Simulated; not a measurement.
A set of 12 reactions (ligand exchange), with CCSD(T)/CBS values in kJ/mol:

| reaction | ΔE |
| --- | --- |
| `BBCOC` + `CCN` → `BNCC` + `BCOC` | -166.0 |
| `B[NH][GeH]([CH3])[F]` + `CC[SeH]` → `B[Se]CC` + `[CH3][GeH]([NH2])[F]` | 37.5 |
| `[AlH2][O]CS[SiH3]` + `CCCS` → `CCC[S][AlH2]` + `OCS[SiH3]` | 43.8 |
| `S[SiH](Cl)Cl` + `OC(F)(F)F` → `FC(F)(F)O[SiH](Cl)Cl` + H₂S | -32.3 |
| `O[SiH2][SiH2][SiH2]Cl` + H₂S → `O[SiH2][SiH2]S` + `[SiH3]Cl` | -52.7 |
| `OCCBF` + `O[SiH2][SiH3]` → `FBO[SiH2][SiH3]` + `CCO` | -145.0 |
| `BOB[SiH3]` + `N=CO` → `BOC=N` + `OB[SiH3]` | -4.5 |
| `[Cl][Al]([Cl])[Cl]` + `BO` → `B[O][Al]([Cl])[Cl]` + HCl | 26.6 |
| `CNC[SiH2]Cl` + `BNC` → `BN(C)[SiH2]Cl` + `CNC` | -60.5 |
| `BO[SiH2]C` + `CC=N` → `BN=CC` + `C[SiH2]O` | 22.6 |
| `BN(C)CC` + `[CH3][AlH][OH]` → `B[O][AlH][CH3]` + `CCNC` | 15.6 |
| `[OH][GeH]([SiH3])[SiH3]` + `[SH][AlH][SH]` → `[SiH3][S][AlH][SH]` + `[OH][GeH2][SiH3]` | -42.8 |

Calculated with an electronic-structure code (gas phase, PBE0-D4/def2-TZVP geometries, no zero-point term in ΔE). CBS: MP2 limit from def2 TZ/QZ plus the TZ coupled-cluster correction, frozen cores. This one scheme is used for every species. Functionals use def2-TZVPP. For Ge, Se outer-core shells are correlated without core-valence functions, which leaves a few kJ/mol of doubt a bond. Scalar relativity is left out up to krypton. One conformer a species, not always the lowest. Close contacts that the SMILES don't draw, and that count in the energies: S···Al 2.50 Å in `[AlH2][O]CS[SiH3]`.

Q: Give the mean, mean absolute and largest difference (level minus CCSD(T)/CBS, kJ/mol) for: PBE-D4, r2SCAN-D4, ωB97X-V, B2PLYP, PBE, r2SCAN, HF/def2-TZVPP, MP2/def2-TZVPP, SCS-MP2/def2-TZVPP, CCSD/def2-TZVPP, MP2/def2-QZVPP, SCS-MP2/def2-QZVPP, MP2/CBS(def2), CCSD/CBS(def2). (Estimate.)

A: the program gave:
```tsv
level	mean	mean absolute	largest
PBE-D4	3.2	8.1	-22.6
r2SCAN-D4	0.3	3.6	-14.8
ωB97X-V	1.2	2.4	5.9
B2PLYP	-1.5	2.8	-7.2
PBE	3.1	8.8	-23.3
r2SCAN	0.3	3.7	-14.9
HF/def2-TZVPP	-4.1	11.8	-33.7
MP2/def2-TZVPP	-1.6	2.9	-8.8
SCS-MP2/def2-TZVPP	-1.9	4.1	-7.1
CCSD/def2-TZVPP	-0.2	2.9	6.2
MP2/def2-QZVPP	-1.8	3.3	-7.8
SCS-MP2/def2-QZVPP	-2.1	3.8	-7.5
MP2/CBS(def2)	-1.7	3.8	-8.7
CCSD/CBS(def2)	-0.3	1.9	-4.7
```

The largest T1 diagnostic in the set is 0.015, for `BOC=N` (customary mark 0.02).

CCSD(T)/CBS is a level of theory with its own doubt, and the functionals carry their triple-zeta basis error, so these figures describe this set and don't rank the functionals.

Wall times of runs on species here (2 to 15 atoms): PBE-D4/def2-TZVPP single point (47 runs), 0.2 to 12 s each on 2 to 4 threads, plus one NVIDIA H100 GPU for one of the runs; wB97X-V/def2-TZVPP single point (47 runs), 0.45 to 20 s each on 2 to 4 threads, plus one NVIDIA H100 GPU for one of the runs; PBE0-D4/def2-TZVP relaxation (47 runs), 0.6 s to 1.9 min each on 2 to 4 threads, plus one NVIDIA H100 GPU for one of the runs; PBE0-D4/def2-TZVP vibrational analysis (37 runs), 1.5 s to 17 min each on 2 to 4 threads. They ran on various AMD EPYC, Arm Neoverse and Intel Xeon processors (where recorded). Some hosts and some GPUs were shared, and the program was a development build.
